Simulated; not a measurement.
Consider the cleavage of the Si–Al bond: `O[SiH2][AlH][SiH3]` + `C[SeH]` → `C[Se][SiH2]O` + `[AlH2][SiH3]`.

Calculated with an electronic-structure code (gas phase, PBE0-D4/def2-TZVP geometries, no zero-point term in ΔE). CBS: MP2 limit from def2 TZ/QZ plus the TZ coupled-cluster correction, frozen cores. This one scheme is used for every species. Functionals use def2-TZVPP. For Se outer-core shells are correlated without core-valence functions, which leaves a few kJ/mol of doubt a bond. Scalar relativity is left out up to krypton. One conformer a species, not always the lowest.

| species | PBE-D4 energy (Eh) |
| --- | --- |
| `O[SiH2][AlH][SiH3]` | -900.39977 |
| `C[SeH]` | -2441.65623 |
| `C[Se][SiH2]O` | -2807.46922 |
| `[AlH2][SiH3]` | -534.60946 |

(1) Work out ΔE.

Largest T1 diagnostic among the species: 0.013.

## Answers

(1) ΔE = (-2807.46922) + (-534.60946) − (-900.39977) − (-2441.65623) = -0.02268 Eh = -0.62 eV. CCSD(T)/CBS gives -0.76 eV.

The D4 term adds −0.05 eV with B3LYP and −0.02 eV with PBE0; it sums over pairs of atoms, weighted by their polarisabilities, and B3LYP, whose exchange is more repulsive, gets the larger term. From PBE to PBE0 (25 % exact exchange), in def2-TZVPP and without D4, ΔE moves by −0.05 eV.

B3LYP here is the variant with VWN-RPA as its local correlation; programs differ in this.

Wall times of runs on species here (6 to 11 atoms): PBE-D4/def2-TZVPP single point (4 runs), 1.6 to 2.5 s each; CCSD(T)/def2-TZVPP single point (4 runs), 9 s to 2 min each. They ran on 2 to 4 threads of Arm Neoverse V1 or Arm Neoverse V2 (where recorded). Some hosts were shared with other jobs. The program was a development build.
